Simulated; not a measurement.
# Nudged elastic band run: AlCl₂FH₃Si

Input:

```yaml
crystal:
  periodic: [false, false, false]
  atoms:
    - { symbol: Al, position_ang: [0.001065, 0.001378, -0.817061] }
    - { symbol: F, position_ang: [0.002465, -0.000593, 0.824212] }
    - { symbol: Cl, position_ang: [1.803214, -0.000544, -1.844922] }
    - { symbol: Cl, position_ang: [-1.80279, -0.000515, -1.841925] }
    - { symbol: Si, position_ang: [-0.001668, 0.000126, 4.694527] }
    - { symbol: H, position_ang: [-0.76586, -1.191581, 5.160483] }
    - { symbol: H, position_ang: [1.413756, -0.066753, 5.156275] }
    - { symbol: H, position_ang: [-0.650181, 1.258482, 5.160611] }
magnetization:
  spin_polarized: true
  initial_magnetization: 1
basis:
  gaussian: { orbitals: "6-31G*" }
hamiltonian:
  xc: pbe0
neb:
  order_check: false
  images: 5
  f_tol: 0.03
  max_iterations: 60
  final_atoms:
    - { symbol: Al, position_ang: [-0.00091101, 0.00023366, -0.71402634] }
    - { symbol: F, position_ang: [0.00342864, -0.00053057, 2.58566148] }
    - { symbol: Cl, position_ang: [1.80947709, 9.621e-05, -1.81424622] }
    - { symbol: Cl, position_ang: [-1.81134991, 0.00012059, -1.81420846] }
    - { symbol: Si, position_ang: [0.00038468, -6.595e-05, 4.20399361] }
    - { symbol: H, position_ang: [-0.75995065, -1.18318381, 4.68069931] }
    - { symbol: H, position_ang: [1.40400623, -0.06627625, 4.68406187] }
    - { symbol: H, position_ang: [-0.64508407, 1.24960612, 4.68026475] }
  initial_path:
    images:
      - { positions_ang: [[0.001065, 0.001378, -0.817061], [0.002465, -0.000593, 0.824212], [1.803214, -0.000544, -1.844922], [-1.80279, -0.000515, -1.841925], [-0.001668, 0.000126, 4.694527], [-0.76586, -1.191581, 5.160483], [1.413756, -0.066753, 5.156275], [-0.650181, 1.258482, 5.160611]] }
      - { positions_ang: [[0.00071307, 0.00091032, -0.54470733], [0.00164355, -0.00039583, 1.19614133], [1.84588072, -0.00037593, -1.60161183], [-1.84558862, -0.0003558, -1.59961951], [-0.00111456, 9.116e-05, 4.40635133], [-0.75844352, -1.18041138, 4.87945893], [1.40073404, -0.06612648, 4.87665229], [-0.64382369, 1.24666393, 4.87953478]] }
      - { positions_ang: [[0.00036115, 0.00044263, -0.27235367], [0.00082211, -0.00019865, 1.56807067], [1.88854743, -0.00020786, -1.35830165], [-1.88838724, -0.00019661, -1.35731402], [-0.00056112, 5.633e-05, 4.11817567], [-0.75102703, -1.16924175, 4.59843486], [1.38771208, -0.06549996, 4.59702957], [-0.63746638, 1.23484587, 4.59845857]] }
      - { positions_ang: [[9.22e-06, -2.505e-05, 0.0], [6.6e-07, -1.48e-06, 1.94], [1.93121415, -3.979e-05, -1.11499148], [-1.93118585, -3.741e-05, -1.11500852], [-7.68e-06, 2.149e-05, 3.83], [-0.74361055, -1.15807213, 4.31741079], [1.37469013, -0.06487344, 4.31740686], [-0.63110908, 1.2230278, 4.31738235]] }
      - { positions_ang: [[-0.00029752, 6.118e-05, -0.23800878], [0.00114332, -0.00017784, 2.15522049], [1.89063513, 5.54e-06, -1.34807639], [-1.89124054, 1.526e-05, -1.34807517], [0.00012311, -7.66e-06, 3.95466454], [-0.74905725, -1.16644269, 4.43850696], [1.38446216, -0.06534104, 4.43962519], [-0.63576741, 1.23188724, 4.43834315]] }
      - { positions_ang: [[-0.00060427, 0.00014742, -0.47601756], [0.00228598, -0.0003542, 2.37044099], [1.85005611, 5.088e-05, -1.5811613], [-1.85129522, 6.792e-05, -1.58114182], [0.00025389, -3.68e-05, 4.07932907], [-0.75450395, -1.17481325, 4.55960314], [1.39423419, -0.06580865, 4.56184353], [-0.64042574, 1.24074668, 4.55930395]] }
      - { positions_ang: [[-0.00091101, 0.00023366, -0.71402634], [0.00342864, -0.00053057, 2.58566148], [1.80947709, 9.621e-05, -1.81424622], [-1.81134991, 0.00012059, -1.81420846], [0.00038468, -6.595e-05, 4.20399361], [-0.75995065, -1.18318381, 4.68069931], [1.40400623, -0.06627625, 4.68406187], [-0.64508407, 1.24960612, 4.68026475]] }
```

Command:

```bash
$ dft run input.yaml --threads 4 --pin off --max-ram 5120MiB --backend cpu --events-out ev --progress --plain --runs-dir out
```

Output, in part (warnings, iteration lines):

```
NEB end point (image 0): max|allowed force component| = 2.339e-2 eV/Å (the criterion of neb.relax_end_points is 1.000e-2)
NEB end point (image 6): max|allowed force component| = 1.428e-2 eV/Å (the criterion of neb.relax_end_points is 1.000e-2)
NEB iter   1: max|band force component| = 3.193e0 eV/Å  barrier→ = 0.8780 eV  barrier← = 0.7775 eV  Δτ_max = 0.1945 Å  (187 SCF iters)
NEB iter   2: max|band force component| = 2.509e0 eV/Å  barrier→ = 1.2147 eV  barrier← = 1.1141 eV  Δτ_max = 0.2000 Å  (152 SCF iters)
NEB iter   3: max|band force component| = 3.363e0 eV/Å  barrier→ = 0.8012 eV  barrier← = 0.7006 eV  Δτ_max = 0.1032 Å  (152 SCF iters)
NEB iter   4: max|band force component| = 2.843e0 eV/Å  barrier→ = 0.4669 eV  barrier← = 0.3663 eV  Δτ_max = 0.0995 Å  (146 SCF iters)
NEB iter   5: max|band force component| = 7.604e-1 eV/Å  barrier→ = 0.3539 eV  barrier← = 0.2533 eV  Δτ_max = 0.0498 Å  (142 SCF iters)
NEB iter   6: max|band force component| = 1.504e0 eV/Å  barrier→ = 0.3561 eV  barrier← = 0.2556 eV  CI = image 4  Δτ_max = 0.2000 Å  (133 SCF iters)
NEB iter   7: max|band force component| = 1.226e0 eV/Å  barrier→ = 0.5454 eV  barrier← = 0.4448 eV  CI = image 4  Δτ_max = 0.1903 Å  (141 SCF iters)
NEB iter   8: max|band force component| = 2.604e0 eV/Å  barrier→ = 0.9456 eV  barrier← = 0.8450 eV  CI = image 4  Δτ_max = 0.0954 Å  (139 SCF iters)
NEB iter   9: max|band force component| = 3.027e0 eV/Å  barrier→ = 1.0003 eV  barrier← = 0.8997 eV  CI = image 4  Δτ_max = 0.0950 Å  (135 SCF iters)
NEB iter  10: max|band force component| = 3.933e-1 eV/Å  barrier→ = 0.7712 eV  barrier← = 0.6706 eV  CI = image 4  Δτ_max = 0.1766 Å  (138 SCF iters)
NEB iter  11: max|band force component| = 2.283e-1 eV/Å  barrier→ = 0.7596 eV  barrier← = 0.6591 eV  CI = image 4  Δτ_max = 0.1902 Å  (142 SCF iters)
NEB iter  12: max|band force component| = 2.094e-1 eV/Å  barrier→ = 0.7556 eV  barrier← = 0.6551 eV  CI = image 4  Δτ_max = 0.1874 Å  (143 SCF iters)
NEB iter  13: max|band force component| = 1.166e-1 eV/Å  barrier→ = 0.7540 eV  barrier← = 0.6534 eV  CI = image 4  Δτ_max = 0.1881 Å  (133 SCF iters)
NEB iter  14: max|band force component| = 2.526e-1 eV/Å  barrier→ = 0.7458 eV  barrier← = 0.6452 eV  CI = image 4  Δτ_max = 0.1837 Å  (150 SCF iters)
NEB iter  15: max|band force component| = 3.952e-1 eV/Å  barrier→ = 0.7163 eV  barrier← = 0.6157 eV  CI = image 4  Δτ_max = 0.1794 Å  (146 SCF iters)
NEB iter  16: max|band force component| = 3.467e-1 eV/Å  barrier→ = 0.6937 eV  barrier← = 0.5931 eV  CI = image 4  Δτ_max = 0.1893 Å  (148 SCF iters)
NEB iter  17: max|band force component| = 6.356e-1 eV/Å  barrier→ = 0.6958 eV  barrier← = 0.5952 eV  CI = image 4  Δτ_max = 0.0950 Å  (145 SCF iters)
NEB iter  18: max|band force component| = 5.158e-1 eV/Å  barrier→ = 0.6868 eV  barrier← = 0.5863 eV  CI = image 4  Δτ_max = 0.0475 Å  (142 SCF iters)
NEB iter  19: max|band force component| = 5.304e-1 eV/Å  barrier→ = 0.6802 eV  barrier← = 0.5796 eV  CI = image 4  Δτ_max = 0.0237 Å  (137 SCF iters)
NEB iter  20: max|band force component| = 4.461e-1 eV/Å  barrier→ = 0.6757 eV  barrier← = 0.5751 eV  CI = image 4  Δτ_max = 0.0237 Å  (133 SCF iters)
NEB iter  21: max|band force component| = 1.935e-1 eV/Å  barrier→ = 0.6720 eV  barrier← = 0.5714 eV  CI = image 4  Δτ_max = 0.0474 Å  (135 SCF iters)
NEB iter  22: max|band force component| = 1.291e-1 eV/Å  barrier→ = 0.6644 eV  barrier← = 0.5638 eV  CI = image 4  Δτ_max = 0.0956 Å  (140 SCF iters)
NEB iter  23: max|band force component| = 3.168e-1 eV/Å  barrier→ = 0.6510 eV  barrier← = 0.5505 eV  CI = image 4  Δτ_max = 0.0475 Å  (145 SCF iters)
NEB iter  24: max|band force component| = 1.328e-1 eV/Å  barrier→ = 0.6443 eV  barrier← = 0.5437 eV  CI = image 4  Δτ_max = 0.0949 Å  (144 SCF iters)
NEB iter  25: max|band force component| = 7.204e-1 eV/Å  barrier→ = 0.6320 eV  barrier← = 0.5314 eV  CI = image 4  Δτ_max = 0.0475 Å  (146 SCF iters)
NEB iter  26: max|band force component| = 1.530e-1 eV/Å  barrier→ = 0.6269 eV  barrier← = 0.5264 eV  CI = image 4  Δτ_max = 0.0951 Å  (145 SCF iters)
NEB iter  27: max|band force component| = 1.718e-1 eV/Å  barrier→ = 0.6176 eV  barrier← = 0.5170 eV  CI = image 4  Δτ_max = 0.1892 Å  (145 SCF iters)
NEB iter  28: max|band force component| = 1.431e-1 eV/Å  barrier→ = 0.6118 eV  barrier← = 0.5113 eV  CI = image 4  Δτ_max = 0.1889 Å  (146 SCF iters)
NEB iter  29: max|band force component| = 2.207e-1 eV/Å  barrier→ = 0.6106 eV  barrier← = 0.5100 eV  CI = image 4  Δτ_max = 0.0952 Å  (152 SCF iters)
NEB iter  30: max|band force component| = 1.911e-1 eV/Å  barrier→ = 0.6082 eV  barrier← = 0.5076 eV  CI = image 4  Δτ_max = 0.0953 Å  (145 SCF iters)
NEB iter  31: max|band force component| = 1.622e-1 eV/Å  barrier→ = 0.6068 eV  barrier← = 0.5062 eV  CI = image 4  Δτ_max = 0.0958 Å  (148 SCF iters)
NEB iter  32: max|band force component| = 1.295e-1 eV/Å  barrier→ = 0.6059 eV  barrier← = 0.5053 eV  CI = image 4  Δτ_max = 0.1910 Å  (145 SCF iters)
NEB iter  33: max|band force component| = 3.003e-1 eV/Å  barrier→ = 0.6054 eV  barrier← = 0.5048 eV  CI = image 4  Δτ_max = 0.0954 Å  (147 SCF iters)
NEB iter  34: max|band force component| = 2.989e-1 eV/Å  barrier→ = 0.6050 eV  barrier← = 0.5044 eV  CI = image 4  Δτ_max = 0.1927 Å  (142 SCF iters)
NEB iter  35: max|band force component| = 3.026e-1 eV/Å  barrier→ = 0.6048 eV  barrier← = 0.5042 eV  CI = image 4  Δτ_max = 0.2000 Å  (147 SCF iters)
NEB iter  36: max|band force component| = 2.637e-1 eV/Å  barrier→ = 0.6046 eV  barrier← = 0.5040 eV  CI = image 4  Δτ_max = 0.2000 Å  (146 SCF iters)
NEB iter  37: max|band force component| = 1.371e-1 eV/Å  barrier→ = 0.6044 eV  barrier← = 0.5038 eV  CI = image 4  Δτ_max = 0.2000 Å  (138 SCF iters)
NEB iter  38: max|band force component| = 1.602e-1 eV/Å  barrier→ = 0.6044 eV  barrier← = 0.5038 eV  CI = image 4  Δτ_max = 0.0998 Å  (137 SCF iters)
NEB iter  39: max|band force component| = 1.212e-1 eV/Å  barrier→ = 0.6043 eV  barrier← = 0.5037 eV  CI = image 4  Δτ_max = 0.0996 Å  (142 SCF iters)
NEB iter  40: max|band force component| = 1.050e-1 eV/Å  barrier→ = 0.6043 eV  barrier← = 0.5037 eV  CI = image 4  Δτ_max = 0.1001 Å  (140 SCF iters)
NEB iter  41: max|band force component| = 2.057e-1 eV/Å  barrier→ = 0.6043 eV  barrier← = 0.5037 eV  CI = image 4  Δτ_max = 0.0499 Å  (146 SCF iters)
NEB iter  42: max|band force component| = 1.165e-1 eV/Å  barrier→ = 0.6043 eV  barrier← = 0.5037 eV  CI = image 4  Δτ_max = 0.0999 Å  (139 SCF iters)
NEB iter  43: max|band force component| = 1.134e-1 eV/Å  barrier→ = 0.6043 eV  barrier← = 0.5037 eV  CI = image 4  Δτ_max = 0.1000 Å  (132 SCF iters)
NEB iter  44: max|band force component| = 1.157e-1 eV/Å  barrier→ = 0.6043 eV  barrier← = 0.5037 eV  CI = image 4  Δτ_max = 0.1002 Å  (126 SCF iters)
NEB iter  45: max|band force component| = 1.255e-1 eV/Å  barrier→ = 0.6043 eV  barrier← = 0.5037 eV  CI = image 4  Δτ_max = 0.2000 Å  (122 SCF iters)
NEB iter  46: max|band force component| = 1.369e-1 eV/Å  barrier→ = 0.6043 eV  barrier← = 0.5037 eV  CI = image 4  Δτ_max = 0.2000 Å  (128 SCF iters)
NEB iter  47: max|band force component| = 3.206e-1 eV/Å  barrier→ = 0.6042 eV  barrier← = 0.5037 eV  CI = image 4  Δτ_max = 0.1005 Å  (140 SCF iters)
NEB iter  48: max|band force component| = 2.574e-1 eV/Å  barrier→ = 0.6042 eV  barrier← = 0.5036 eV  CI = image 4  Δτ_max = 0.0505 Å  (141 SCF iters)
NEB iter  49: max|band force component| = 1.301e-1 eV/Å  barrier→ = 0.6042 eV  barrier← = 0.5036 eV  CI = image 4  Δτ_max = 0.1005 Å  (143 SCF iters)
NEB iter  50: max|band force component| = 1.319e-1 eV/Å  barrier→ = 0.6042 eV  barrier← = 0.5036 eV  CI = image 4  Δτ_max = 0.2000 Å  (137 SCF iters)
NEB iter  51: max|band force component| = 1.252e-1 eV/Å  barrier→ = 0.6042 eV  barrier← = 0.5036 eV  CI = image 4  Δτ_max = 0.2000 Å  (141 SCF iters)
NEB iter  52: max|band force component| = 8.090e-2 eV/Å  barrier→ = 0.6042 eV  barrier← = 0.5036 eV  CI = image 4  Δτ_max = 0.0162 Å  (131 SCF iters)
NEB iter  53: max|band force component| = 5.034e-2 eV/Å  barrier→ = 0.6041 eV  barrier← = 0.5035 eV  CI = image 4  Δτ_max = 0.0088 Å  (116 SCF iters)
NEB iter  54: max|band force component| = 2.210e-1 eV/Å  barrier→ = 0.6040 eV  barrier← = 0.5034 eV  CI = image 4  Δτ_max = 0.0058 Å  (116 SCF iters)
NEB iter  55: max|band force component| = 5.527e-2 eV/Å  barrier→ = 0.6041 eV  barrier← = 0.5035 eV  CI = image 4  Δτ_max = 0.0040 Å  (114 SCF iters)
NEB iter  56: max|band force component| = 2.431e-1 eV/Å  barrier→ = 0.6041 eV  barrier← = 0.5035 eV  CI = image 4  Δτ_max = 0.0061 Å  (110 SCF iters)
NEB iter  57: max|band force component| = 6.255e-2 eV/Å  barrier→ = 0.6041 eV  barrier← = 0.5035 eV  CI = image 4  Δτ_max = 0.0064 Å  (114 SCF iters)
NEB iter  58: max|band force component| = 6.386e-2 eV/Å  barrier→ = 0.6041 eV  barrier← = 0.5035 eV  CI = image 4  Δτ_max = 0.0091 Å  (114 SCF iters)
NEB iter  59: max|band force component| = 2.309e-1 eV/Å  barrier→ = 0.6041 eV  barrier← = 0.5035 eV  CI = image 4  Δτ_max = 0.0110 Å  (113 SCF iters)
NEB iter  60: max|band force component| = 6.674e-2 eV/Å  barrier→ = 0.6041 eV  barrier← = 0.5035 eV  CI = image 4  Δτ_max = 0.0042 Å  (117 SCF iters)
Error: NEB band did not converge after 60 iterations: max|band force component| = 6.67e-2 eV/Å (threshold 3.0e-2); raise `neb.max_iterations` in a new run, which can start from the last band evaluated (`neb.initial_path`, with `crystal.atoms` and `neb.final_atoms` set to its first and last images), …
```

The run ended unconverged. The band didn't meet its force threshold, so its energies are provisional: the largest band force was still 0.07 eV/Å, and over the last iterations the top stayed at 0.60 eV. Neighbouring images lie up to 5.3 Å apart, so the band is torn or far too coarse. Inner images lie below an end point, which means an intermediate or an end that isn't the lowest structure nearby.

Final band (atoms are numbered from 1 in the order of the input):

| image | path coordinate (Å) | energy (kcal/mol) | Al1–F2 (Å) | F2–Si5 (Å) |
| --- | --- | --- | --- | --- |
| 0 | 0.00 | 0.0 | 1.64 | 3.87 |
| 1 | 1.72 | -0.8 | 1.64 | 3.54 |
| 2 | 3.44 | -2.8 | 1.65 | 3.23 |
| 3 | 5.17 | -11.0 | 1.66 | 2.95 |
| 4 | 6.88 | 13.9 | 1.73 | 2.15 |
| 5 | 12.15 | -0.5 | 2.73 | 1.64 |
| 6 | 17.45 | 2.3 | 3.30 | 1.62 |

The run took 11 min on 4 threads of Arm Neoverse V2, on a shared host, peak memory 0.33 GiB.
